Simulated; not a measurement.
All-electron atom: Ti in [Ar] 3d2 4s1 4d1 (not the ground configuration). Calculated with a radial shooting solver on a logarithmic mesh with Libxc functionals: non-relativistic Kohn-Sham, TPSS, spin-polarised, spherical densities, point nucleus; open shells are filled with parallel spins first; meta-GGA in the generalised Kohn-Sham scheme.

Local quantities along the radius. ELF = 1/(1 + alpha^2) is the electron localisation function; alpha = (tau - tau_W)/tau_unif compares the Pauli kinetic energy density with that of the uniform gas (summed over spins); r v_xc is r times the local exchange-correlation potential of spin up (hartree bohr, multiplicative part alone); 4 pi r^2 rho is in e/bohr; s = |grad rho|/(2 (3 pi^2)^(1/3) rho^(4/3)) is the reduced gradient.

r (bohr),ELF,alpha,r v_xc,4 pi r^2 rho,s
0.004192,1.000,0.01451,-0.2148,1.311,0.3926
0.005681,1.000,0.01586,-0.2330,2.255,0.4011
0.007638,1.000,0.01782,-0.2557,3.740,0.4125
0.01035,1.000,0.02095,-0.2851,6.098,0.4287
0.01403,0.999,0.02613,-0.3214,9.533,0.4515
0.01901,0.999,0.03528,-0.3647,14.08,0.4838
0.02577,0.997,0.05303,-0.4144,19.28,0.5300
0.03492,0.992,0.09186,-0.4687,23.87,0.5957
0.04733,0.965,0.1898,-0.5232,26.01,0.6854
0.06414,0.821,0.4671,-0.5629,24.51,0.7820
0.08624,0.438,1.133,-0.5455,20.96,0.7802
0.1169,0.264,1.670,-0.5168,19.55,0.5146
0.1584,0.492,1.016,-0.7029,23.30,0.2958
0.2147,0.787,0.5209,-0.9453,27.78,0.3720
0.2909,0.840,0.4365,-0.8734,24.64,0.5962
0.3943,0.534,0.9351,-0.8157,14.50,0.9053
0.5344,0.123,2.667,-0.5989,8.102,0.6296
0.7242,0.544,0.9164,-0.9313,9.402,0.2194
0.9737,0.829,0.4542,-1.121,9.982,0.4680
1.32,0.728,0.6108,-1.000,6.190,0.8309
1.788,0.326,1.439,-0.8195,2.402,1.272
2.424,0.214,1.918,-0.7183,0.9398,1.257
3.285,0.448,1.110,-0.6828,0.4935,1.370
4.452,0.151,2.372,-0.5136,0.2023,2.110
6.033,0.015,8.094,0.4030,0.09088,1.192
8.177,0.061,3.934,-0.5841,0.1164,0.4252
10.99,0.091,3.159,-0.7693,0.1091,1.569
14.9,0.029,5.834,-0.4177,0.03197,3.475
20.19,0.003,17.97,-0.3703,0.004361,8.649
27.37,0.000,123.5,-0.1618,0.0001787,32.98

On this mesh the ELF has minima near r = 0.12, 0.53, 2.1, 6.0 bohr, which separate the shells, and maxima near 0.29 (0.84), 0.97 (0.83), 3.3 (0.45).

Timing: the run behind this took 0.3 s of wall time on one thread (processor not recorded).
